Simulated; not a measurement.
Reaction (ligand exchange at the Si–N bond): `CO[SiH](F)N=C=O` + CH₃NH₂ → `CN[SiH](F)OC` + `N=C=O`

Gas-phase electronic energies from the program, PBE0-D4/def2-TZVP geometries. CCSD(T)/CBS is the MP2 limit (def2-TZVPP, def2-QZVPP) plus CCSD(T) − MP2 in def2-TZVPP, frozen cores. This one scheme is used for every species. DFT in def2-TZVPP. One conformer a species, not always the lowest.

`CO[SiH](F)N=C=O`:

```xyz
11

C     1.286   -0.770   -1.146
O     0.017   -0.177   -1.340
Si   -1.119    0.074   -0.228
F    -1.740   -1.300    0.275
N    -0.440    0.822    1.140
C    -0.392    1.356    2.209
O    -0.300    1.880    3.242
H     1.805   -0.323   -0.294
H     1.876   -0.602   -2.047
H     1.189   -1.847   -0.982
H    -2.181    0.886   -0.830
```

CH₃NH₂:

```xyz
7

C    -0.392    0.390    0.132
N     0.776   -0.349   -0.318
H    -1.188   -0.218    0.586
H    -0.826    0.930   -0.713
H    -0.085    1.139    0.865
H     0.515   -1.043   -1.007
H     1.200   -0.849    0.453
```

`CN[SiH](F)OC`:

Z-matrix (Å, degrees):
```
C
N 1 1.447
H 1 1.095 2 111.6
H 1 1.096 2 112.9 3 122.0
H 1 1.092 2 109.6 3 -118.4
Si 2 1.696 1 125.3 3 133.8
H 2 1.007 1 114.8 3 -59.2
O 6 1.625 2 111.4 1 -53.0
F 6 1.598 2 104.3 1 -174.5
H 6 1.475 2 117.4 1 66.7
C 8 1.412 6 125.4 2 -49.4
H 11 1.093 8 110.4 6 -89.7
H 11 1.092 8 108.4 6 151.4
H 11 1.095 8 111.7 6 31.4
```

`N=C=O`:

Cartesian coordinates in Å:
```
N -0.317 -0.548 0.430
C -0.060 0.326 -0.363
O 0.054 1.152 -1.170
H 0.323 -0.930 1.103
```

Q: Is it downhill or uphill in electronic energy at CCSD(T)/CBS, and by how much? (An estimate is asked.)

A: Computed: Uphill: ΔE = +8.4 kcal/mol.

Q: What do these levels give: PBE0-D4, PBE, PBE0, CCSD(T)/def2-TZVPP, HF/CBS(def2), MP2/CBS(def2)? (Best estimate.)

A: The calculation gave: PBE0-D4 8.0, PBE 7.8, PBE0 8.6, CCSD(T)/def2-TZVPP 8.4, HF/CBS(def2) 12.3, MP2/CBS(def2) 8.8 kcal/mol.

Largest T1 diagnostic among the species: 0.018.

In def2-TZVPP, CCSD(T) changes the Hartree–Fock value by −3.8 kcal/mol (the triples alone add −0.5 kcal/mol) and MP2 changes it by −3.4 kcal/mol. The D4 term adds −1.1 kcal/mol with B3LYP and −0.6 kcal/mol with PBE0; it sums over pairs of atoms, weighted by their polarisabilities, and B3LYP, whose exchange is more repulsive, gets the larger term.

B3LYP here is the variant with VWN-RPA as its local correlation; programs differ in this.

Wall-clock times of runs on species here (4 to 14 atoms): PBE0-D4/def2-TZVPP single point (4 runs), 1.1 to 27 s each on 2 threads, plus one NVIDIA H100 GPU for 2 of the runs; CCSD(T)/def2-TZVPP single point (4 runs), 3.2 to 12 s each on 2 threads, plus one NVIDIA H100 GPU for 2 of the runs; PBE0-D4/def2-TZVP relaxation (4 runs), 4.4 to 76 s each on 2 threads, plus one NVIDIA H100 GPU for 2 of the runs; CCSD(T)/def2-QZVPP single point, 28 s on 2 threads. The processor was AMD EPYC 7R13 (where recorded). Some hosts and some GPUs were shared, and the program was a development build.
